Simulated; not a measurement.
A set of 12 reactions (ligand exchange), with CCSD(T)/CBS values in kJ/mol:

| reaction | ΔE |
| --- | --- |
| `B[NH][AlH2]` + `CB(N)F` → `CB(F)[NH][AlH2]` + `BN` | -13.4 |
| `[Br][Cd][Br]` + HCl → `[Cl][Cd][Br]` + HBr | 25.5 |
| `S[SiH]1CN1` + NH₃ → `N[SiH]1CN1` + H₂S | 3.4 |
| `[F][GeH]([F])[Cl]` + CH₃OH → `C[O][GeH]([F])[F]` + HCl | 20.5 |
| `[CH3][Sn][Cl]` + H₂S → `[CH3][Sn][SH]` + HCl | 30.3 |
| `O[SiH2]F` + `OC(O)F` → `O[SiH2]OC(O)F` + H–F | 38.4 |
| `C[SiH](Cl)N=C=O` + H–F → `C[SiH](F)Cl` + `N=C=O` | -43.2 |
| `[OH][AlH2]` + `NCS` → `NC[S][AlH2]` + H₂O | 21.3 |
| `[O]=[Mo]([OH])([F])=[S]` + NH₃ → `[NH2][Mo](=[O])([OH])=[S]` + H–F | 35.4 |
| `C#[C][GeH2][NH2]` + HCl → `C#[C][GeH2][Cl]` + NH₃ | -65.5 |
| `C[O][SnH2][OH]` + H₂S → `[OH][SnH2][SH]` + CH₃OH | -45.2 |
| `C=N[SiH2]O[SiH3]` + H₂Te → `C=N[SiH2][TeH]` + `O[SiH3]` | 49.7 |

Isolated molecules relaxed with PBE0-D4/def2-TZVP; ΔE leaves out vibrations. CBS: MP2 limit from def2 TZ/QZ plus the TZ coupled-cluster correction, frozen cores. This one scheme is used for every species. Functionals use def2-TZVPP. B3LYP here is the variant with VWN-RPA as its local correlation; programs differ in this. Elements past krypton have def2 core potentials. For Br, Cd, Ge, Mo, Sn, Te outer-core shells are correlated without core-valence functions, which leaves a few kJ/mol of doubt a bond. Scalar relativity is left out up to krypton. Each species was taken in one conformer, which may not be the lowest. Close contacts that the SMILES don't draw, and that count in the energies: Al···F 2.01 Å in `CB(F)[NH][AlH2]`.

Q: Give the mean, mean absolute and largest difference (level minus CCSD(T)/CBS, kJ/mol) for: r2SCAN-D4, B3LYP-D4, ωB97X-V, ωB97M-V, r2SCAN, B3LYP, SCS-MP2/def2-TZVPP, CCSD/def2-TZVPP, CCSD(T)/def2-TZVPP, HF/def2-QZVPP, MP2/def2-QZVPP, SCS-MP2/def2-QZVPP, MP2/CBS(def2), CCSD/CBS(def2). (Estimate.)

A: The calculation gave: 
| level | mean | mean absolute | largest |
| --- | --- | --- | --- |
| r2SCAN-D4 | 0.8 | 4.5 | 18.3 |
| B3LYP-D4 | 2.0 | 4.1 | 11.6 |
| ωB97X-V | 2.4 | 4.4 | 14.9 |
| ωB97M-V | 1.5 | 4.0 | 11.6 |
| r2SCAN | 1.1 | 5.0 | 19.6 |
| B3LYP | 3.8 | 7.9 | 19.2 |
| SCS-MP2/def2-TZVPP | 2.1 | 3.2 | 9.1 |
| CCSD/def2-TZVPP | 2.0 | 3.6 | 12.0 |
| CCSD(T)/def2-TZVPP | 1.0 | 2.4 | 7.3 |
| HF/def2-QZVPP | 7.2 | 12.6 | 31.2 |
| MP2/def2-QZVPP | -0.4 | 1.8 | 4.8 |
| SCS-MP2/def2-QZVPP | 1.6 | 2.6 | 6.8 |
| MP2/CBS(def2) | -0.9 | 2.7 | -8.1 |
| CCSD/CBS(def2) | 1.0 | 1.9 | 4.7 |

The largest T1 diagnostic in the set is 0.025, for `[O]=[Mo]([OH])([F])=[S]` (customary mark 0.02).

CCSD(T)/CBS is a level of theory with its own doubt, and the functionals carry their triple-zeta basis error, so these figures describe this set and don't rank the functionals.

Wall times of runs on species here (2 to 12 atoms): PBE0-D4/def2-TZVPP single point (38 runs), 0.15 to 4.4 s each on 2 to 4 threads; r2SCAN-D4/def2-TZVPP single point (38 runs), 0.45 to 7.5 s each on 2 to 4 threads; wB97X-V/def2-TZVPP single point (38 runs), 0.4 to 12 s each on 2 to 4 threads; CCSD(T)/def2-QZVPP single point (11 runs), 0.75 to 87 s each on 2 threads; PBE0-D4/def2-TZVP relaxation (38 runs), 0.6 s to 3.2 min each on 2 to 4 threads, plus one NVIDIA H100 GPU for one of the runs; PBE0-D4/def2-TZVP vibrational analysis (35 runs), 0.8 s to 3.4 min each on 2 to 4 threads. They ran on various AMD EPYC, Arm Neoverse and Intel Xeon processors (where recorded). Some hosts and some GPUs were shared, so the times are rough. The program was a development build.
